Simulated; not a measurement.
# Molecular dynamics of H$_{5}$OSn

Input:

```yaml
crystal:
  periodic: [false, false, false]
  atoms:
    - { symbol: Sn, position_ang: [-0.003728, -0.002447, 0.06333] }
    - { symbol: H, position_ang: [-0.003588, 0.028588, 1.912363] }
    - { symbol: H, position_ang: [1.611405, -0.023136, -0.490751] }
    - { symbol: H, position_ang: [-0.809842, 1.388301, -0.512605] }
    - { symbol: H, position_ang: [-0.818011, -1.408359, -0.472653] }
    - { symbol: O, position_ang: [-0.021046, 0.025412, 3.286661] }
    - { symbol: H, position_ang: [-0.467789, -0.809459, 3.402555] }
magnetization:
  spin_polarized: true
  initial_magnetization: 1
basis:
  gaussian: { orbitals: def2-mTZVP }
hamiltonian:
  xc: hf
md:
  timestep: 0.5
  n_steps: 200
  ensemble: nve
  temperature: 100.0
  initial_velocities: maxwell_boltzmann
  seed: 2201
```

Run as:

```bash
$ dft run input.yaml --threads 1 --pin off --max-ram 2048MiB --backend cpu --events-out ev --progress --plain --runs-dir out
```

It starts at the highest image of a converged band. Of that band: Neighbouring images differ by up to 1.6 eV, so the band resolves the path poorly. A vibrational analysis at the climbing image gives one clearly imaginary mode, 2037i cm⁻¹: a first-order saddle point.

Output, in part (one step line in 4, the closing report, with atoms numbered from 0):

```
md step     0: t =     0.00 fs  T =   100.0 K  F+E_penalty+E_count = -7919.19115943 eV  E_kin = 0.064630 eV  conserved = -7919.12652943 eV  (116 SCF iters)
md step     4: t =     2.00 fs  T =    63.0 K  F+E_penalty+E_count = -7919.16651036 eV  E_kin = 0.040699 eV  conserved = -7919.12581181 eV  (38 SCF iters)
md step     8: t =     4.00 fs  T =    76.9 K  F+E_penalty+E_count = -7919.17612088 eV  E_kin = 0.049690 eV  conserved = -7919.12643075 eV  (35 SCF iters)
md step    12: t =     6.00 fs  T =    38.7 K  F+E_penalty+E_count = -7919.15073176 eV  E_kin = 0.024989 eV  conserved = -7919.12574286 eV  (37 SCF iters)
md step    16: t =     8.00 fs  T =    61.1 K  F+E_penalty+E_count = -7919.16596182 eV  E_kin = 0.039488 eV  conserved = -7919.12647344 eV  (35 SCF iters)
md step    20: t =    10.00 fs  T =    35.5 K  F+E_penalty+E_count = -7919.14865402 eV  E_kin = 0.022952 eV  conserved = -7919.12570249 eV  (35 SCF iters)
md step    24: t =    12.00 fs  T =   125.0 K  F+E_penalty+E_count = -7919.20635481 eV  E_kin = 0.080794 eV  conserved = -7919.12556113 eV  (34 SCF iters)
md step    28: t =    14.00 fs  T =   606.3 K  F+E_penalty+E_count = -7919.51318083 eV  E_kin = 0.391849 eV  conserved = -7919.12133202 eV  (37 SCF iters)
md step    32: t =    16.00 fs  T =  1920.0 K  F+E_penalty+E_count = -7920.40139625 eV  E_kin = 1.240893 eV  conserved = -7919.16050344 eV  (35 SCF iters)
md step    36: t =    18.00 fs  T =   793.9 K  F+E_penalty+E_count = -7919.65043198 eV  E_kin = 0.513079 eV  conserved = -7919.13735307 eV  (27 SCF iters)
md step    40: t =    20.00 fs  T =  1313.0 K  F+E_penalty+E_count = -7919.97499061 eV  E_kin = 0.848567 eV  conserved = -7919.12642353 eV  (34 SCF iters)
md step    44: t =    22.00 fs  T =   233.7 K  F+E_penalty+E_count = -7919.27502260 eV  E_kin = 0.151051 eV  conserved = -7919.12397210 eV  (33 SCF iters)
md step    48: t =    24.00 fs  T =   162.9 K  F+E_penalty+E_count = -7919.23103390 eV  E_kin = 0.105280 eV  conserved = -7919.12575439 eV  (36 SCF iters)
md step    52: t =    26.00 fs  T =   568.1 K  F+E_penalty+E_count = -7919.48923714 eV  E_kin = 0.367147 eV  conserved = -7919.12209061 eV  (34 SCF iters)
md step    56: t =    28.00 fs  T =  2036.4 K  F+E_penalty+E_count = -7920.46664218 eV  E_kin = 1.316152 eV  conserved = -7919.15049005 eV  (35 SCF iters)
md step    60: t =    30.00 fs  T =   362.8 K  F+E_penalty+E_count = -7919.33920552 eV  E_kin = 0.234452 eV  conserved = -7919.10475324 eV  (28 SCF iters)
md step    64: t =    32.00 fs  T =  1660.9 K  F+E_penalty+E_count = -7920.20637463 eV  E_kin = 1.073457 eV  conserved = -7919.13291734 eV  (35 SCF iters)
md step    68: t =    34.00 fs  T =   397.8 K  F+E_penalty+E_count = -7919.38067469 eV  E_kin = 0.257096 eV  conserved = -7919.12357825 eV  (31 SCF iters)
md step    72: t =    36.00 fs  T =   383.5 K  F+E_penalty+E_count = -7919.37190135 eV  E_kin = 0.247881 eV  conserved = -7919.12402051 eV  (30 SCF iters)
md step    76: t =    38.00 fs  T =  1661.3 K  F+E_penalty+E_count = -7920.20311428 eV  E_kin = 1.073726 eV  conserved = -7919.12938814 eV  (31 SCF iters)
md step    80: t =    40.00 fs  T =   684.2 K  F+E_penalty+E_count = -7919.55774743 eV  E_kin = 0.442178 eV  conserved = -7919.11556962 eV  (26 SCF iters)
md step    84: t =    42.00 fs  T =  2318.4 K  F+E_penalty+E_count = -7920.65377358 eV  E_kin = 1.498362 eV  conserved = -7919.15541121 eV  (28 SCF iters)
md step    88: t =    44.00 fs  T =   737.5 K  F+E_penalty+E_count = -7919.59888691 eV  E_kin = 0.476622 eV  conserved = -7919.12226508 eV  (30 SCF iters)
md step    92: t =    46.00 fs  T =   529.1 K  F+E_penalty+E_count = -7919.46426257 eV  E_kin = 0.341927 eV  conserved = -7919.12233576 eV  (33 SCF iters)
md step    96: t =    48.00 fs  T =  2168.9 K  F+E_penalty+E_count = -7920.54030559 eV  E_kin = 1.401734 eV  conserved = -7919.13857117 eV  (27 SCF iters)
md step   100: t =    50.00 fs  T =   497.8 K  F+E_penalty+E_count = -7919.40924680 eV  E_kin = 0.321743 eV  conserved = -7919.08750421 eV  (27 SCF iters)
md step   104: t =    52.00 fs  T =  2299.9 K  F+E_penalty+E_count = -7920.63124903 eV  E_kin = 1.486454 eV  conserved = -7919.14479512 eV  (29 SCF iters)
md step   108: t =    54.00 fs  T =   661.6 K  F+E_penalty+E_count = -7919.54953492 eV  E_kin = 0.427571 eV  conserved = -7919.12196347 eV  (32 SCF iters)
md step   112: t =    56.00 fs  T =  1110.7 K  F+E_penalty+E_count = -7919.84040670 eV  E_kin = 0.717863 eV  conserved = -7919.12254417 eV  (31 SCF iters)
md step   116: t =    58.00 fs  T =  2403.7 K  F+E_penalty+E_count = -7920.72420572 eV  E_kin = 1.553490 eV  conserved = -7919.17071556 eV  (35 SCF iters)
md step   120: t =    60.00 fs  T =  1788.1 K  F+E_penalty+E_count = -7920.31815681 eV  E_kin = 1.155618 eV  conserved = -7919.16253839 eV  (26 SCF iters)
md step   124: t =    62.00 fs  T =  1504.5 K  F+E_penalty+E_count = -7920.09786466 eV  E_kin = 0.972349 eV  conserved = -7919.12551537 eV  (30 SCF iters)
md step   128: t =    64.00 fs  T =   642.6 K  F+E_penalty+E_count = -7919.53663593 eV  E_kin = 0.415342 eV  conserved = -7919.12129424 eV  (34 SCF iters)
md step   132: t =    66.00 fs  T =  2358.0 K  F+E_penalty+E_count = -7920.66308192 eV  E_kin = 1.523978 eV  conserved = -7919.13910405 eV  (28 SCF iters)
md step   136: t =    68.00 fs  T =   815.6 K  F+E_penalty+E_count = -7919.61831288 eV  E_kin = 0.527135 eV  conserved = -7919.09117810 eV  (26 SCF iters)
md step   140: t =    70.00 fs  T =  2415.3 K  F+E_penalty+E_count = -7920.70580250 eV  E_kin = 1.560994 eV  conserved = -7919.14480801 eV  (27 SCF iters)
md step   144: t =    72.00 fs  T =   801.4 K  F+E_penalty+E_count = -7919.63984795 eV  E_kin = 0.517946 eV  conserved = -7919.12190183 eV  (33 SCF iters)
md step   148: t =    74.00 fs  T =  1441.1 K  F+E_penalty+E_count = -7920.05544662 eV  E_kin = 0.931369 eV  conserved = -7919.12407725 eV  (44 SCF iters)
md step   152: t =    76.00 fs  T =  2283.9 K  F+E_penalty+E_count = -7920.64508556 eV  E_kin = 1.476117 eV  conserved = -7919.16896886 eV  (34 SCF iters)
md step   156: t =    78.00 fs  T =  2206.1 K  F+E_penalty+E_count = -7920.59357005 eV  E_kin = 1.425786 eV  conserved = -7919.16778418 eV  (26 SCF iters)
md step   160: t =    80.00 fs  T =  1381.7 K  F+E_penalty+E_count = -7920.01792497 eV  E_kin = 0.892965 eV  conserved = -7919.12496038 eV  (30 SCF iters)
md step   164: t =    82.00 fs  T =   784.3 K  F+E_penalty+E_count = -7919.62747303 eV  E_kin = 0.506897 eV  conserved = -7919.12057580 eV  (33 SCF iters)
md step   168: t =    84.00 fs  T =  2687.7 K  F+E_penalty+E_count = -7920.88798926 eV  E_kin = 1.737063 eV  conserved = -7919.15092585 eV  (27 SCF iters)
md step   172: t =    86.00 fs  T =   991.2 K  F+E_penalty+E_count = -7919.74058978 eV  E_kin = 0.640592 eV  conserved = -7919.09999738 eV  (26 SCF iters)
md step   176: t =    88.00 fs  T =  2217.1 K  F+E_penalty+E_count = -7920.56989079 eV  E_kin = 1.432936 eV  conserved = -7919.13695525 eV  (26 SCF iters)
md step   180: t =    90.00 fs  T =   679.2 K  F+E_penalty+E_count = -7919.55939488 eV  E_kin = 0.438961 eV  conserved = -7919.12043406 eV  (33 SCF iters)
md step   184: t =    92.00 fs  T =  1919.7 K  F+E_penalty+E_count = -7920.36985970 eV  E_kin = 1.240679 eV  conserved = -7919.12918068 eV  (29 SCF iters)
md step   188: t =    94.00 fs  T =  1652.9 K  F+E_penalty+E_count = -7920.21236544 eV  E_kin = 1.068283 eV  conserved = -7919.14408265 eV  (34 SCF iters)
md step   192: t =    96.00 fs  T =  2642.3 K  F+E_penalty+E_count = -7920.87286857 eV  E_kin = 1.707727 eV  conserved = -7919.16514113 eV  (26 SCF iters)
md step   196: t =    98.00 fs  T =  1037.6 K  F+E_penalty+E_count = -7919.79230734 eV  E_kin = 0.670570 eV  conserved = -7919.12173772 eV  (29 SCF iters)
md step   200: t =   100.00 fs  T =  1084.8 K  F+E_penalty+E_count = -7919.82352258 eV  E_kin = 0.701108 eV  conserved = -7919.12241483 eV  (45 SCF iters)
Total energy: -7919.82352258 eV, -291.0481462056 hartree
Atom 0 at     0.000816    -0.012182    -0.099781 Å, force    -0.078898     0.322662    -0.160657 eV/Å
Atom 1 at     0.193721    -1.123943     4.293228 Å, force    -1.531438     6.755338     0.731221 eV/Å
Atom 2 at     1.562130     0.427304    -0.664187 Å, force     0.057327    -0.094317     0.054630 eV/Å
Atom 3 at    -0.844405     1.441500     0.236617 Å, force     0.015685    -0.000559     0.187427 eV/Å
Atom 4 at    -0.868703    -0.721185    -1.391691 Å, force     0.001160    -0.223237    -0.067263 eV/Å
Atom 5 at    -0.082536     0.014350     4.260255 Å, force     1.240947    -5.024638     0.257198 eV/Å
Atom 6 at    -0.089688     0.474331     5.121275 Å, force     0.295216    -1.735247    -1.002556 eV/Å
Dipole moment:     0.103294    -0.290009     0.473637 e Å
```

All steps were run. The conserved energy wandered by up to 6.3 meV per atom (net 0.6 meV per atom), which is poor conservation. The kinetic energy rose, since the run started high on the potential surface and went downhill. It ends in pieces (H2O + H3Sn), so much of that is their flight and rotation, not heat. A run of 0.1 ps of so small a system gives no equilibrium averages.

Between its relaxed ends the band would form H2–O6 and break Sn1–H2. These pairs go: H2–O6 1.37 → 1.17 Å, Sn1–H2 1.85 → 4.54 Å. In the last frame they stand as after the step (other bonds may differ from the relaxed reactants and products). These pairs come and go: their bonding changes 20 times, last at 91 of 100 fs, so the outcome isn't settled. It ends as H2O + H3Sn. Pairs count as bonded within 1.25 times the sum of covalent radii (0.12 Å more for H–H).

Last frame:

```xyz
7
Properties=species:S:1:pos:R:3
Sn 0.001 -0.012 -0.100
H 0.194 -1.124 4.293
H 1.562 0.427 -0.664
H -0.844 1.442 0.237
H -0.869 -0.721 -1.392
O -0.083 0.014 4.260
H -0.090 0.474 5.121
```

Run time: 5 min on 1 thread of Arm Neoverse V2, with other jobs on the host, peak memory 0.15 GiB.
